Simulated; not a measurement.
Calculated with an electronic-structure code (gas phase, PBE0-D4/def2-TZVP geometries, no zero-point term in ΔE). CBS: MP2 limit from def2 TZ/QZ plus the TZ coupled-cluster correction, frozen cores. DFT in def2-TZVPP. Elements past krypton have def2 core potentials. For Te outer-core shells are correlated without core-valence functions, which leaves a few kJ/mol of doubt a bond. One conformer a species, not always the lowest.

Reaction (redistribution): `C[Si](O)(F)[AlH][OH]` + `O=C(S)[TeH]` → `C[Si](O)(F)[TeH]` + `O=[C](S)[AlH][OH]`

`C[Si](O)(F)[AlH][OH]`:

Cartesian coordinates in Å:
```
C 1.527 1.018 -0.575
Si 0.085 -0.159 -0.500
O 0.557 -1.684 -0.908
F -0.954 0.370 -1.621
Al -1.148 -0.417 1.627
O -2.842 -0.303 1.595
H 1.211 2.041 -0.352
H 1.974 1.020 -1.575
H 2.299 0.736 0.145
H 1.124 -1.802 -1.673
H -0.505 -0.675 3.050
H -3.328 -0.145 0.787
```

`O=C(S)[TeH]`:

Cartesian coordinates in Å:
```
O -1.292 -0.659 0.888
C -0.423 -0.389 0.125
S -0.074 -1.426 -1.275
Te 0.828 1.361 0.324
H 0.940 -0.691 -1.761
H 0.022 1.805 1.699
```

`C[Si](O)(F)[TeH]`:

```xyz
10

C     0.450   -1.076   -0.890
Si   -0.221    0.389    0.003
O    -1.821    0.467   -0.312
F     0.525    1.700   -0.525
Te    0.087    0.372    2.486
H    -0.024   -1.990   -0.528
H     1.527   -1.160   -0.732
H     0.258   -0.980   -1.962
H    -2.331    1.147    0.133
H     1.551    1.131    2.328
```

`O=[C](S)[AlH][OH]`:

Z-matrix (Å, degrees):
```
C
S 1 1.811
Al 1 2.013 2 120.5
O 1 1.203 2 119.0 3 -178.7
H 2 1.343 1 95.4 3 -2.2
O 3 1.688 1 119.5 2 -28.2
H 3 1.569 1 121.1 2 152.5
H 6 0.955 3 127.7 1 -8.2
```

| level | ΔE (kJ/mol) |
| --- | --- |
| r2SCAN-D4 | -86.2 |
| B2PLYP | -86.5 |
| PBE | -73.4 |
| SCS-MP2/def2-QZVPP | -91.4 |

(1) What does CCSD(T)/CBS give? (An estimate is asked.)

Largest T1 diagnostic among the species: 0.017.

Answers

(1) The program gave: -90.8 kJ/mol. The listed levels differ from it by 4.6, 4.3, 17.4, -0.6 kJ/mol.

From PBE to PBE0 (25 % exact exchange), in def2-TZVPP and without D4, ΔE moves by −9.2 kJ/mol. In def2-TZVPP, CCSD(T) changes the Hartree–Fock value by +14.1 kJ/mol (the triples alone add +3.0 kJ/mol) and MP2 changes it by +9.5 kJ/mol.

CCSD(T)/CBS has its own doubt, a few kJ/mol and more with outer-core shells, so smaller differences from it don't rank the levels.

Wall times of runs on species here (6 to 12 atoms): PBE0-D4/def2-TZVPP single point (4 runs), 1.3 to 4 s each on 2 to 4 threads, plus one NVIDIA H100 GPU for one of the runs; MP2/def2-QZVPP single point (4 runs), 4.6 to 26 s each on 2 to 4 threads, plus one NVIDIA H100 GPU for one of the runs; PBE0-D4/def2-TZVP relaxation (4 runs), 18 to 48 s each on 2 to 4 threads, plus one NVIDIA H100 GPU for one of the runs; PBE0-D4/def2-TZVP vibrational analysis (2 runs), 45 s to 2.7 min each on 2 threads. They ran on various AMD EPYC and Arm Neoverse processors. The hosts and some GPUs were shared with other jobs. The program was a development build.
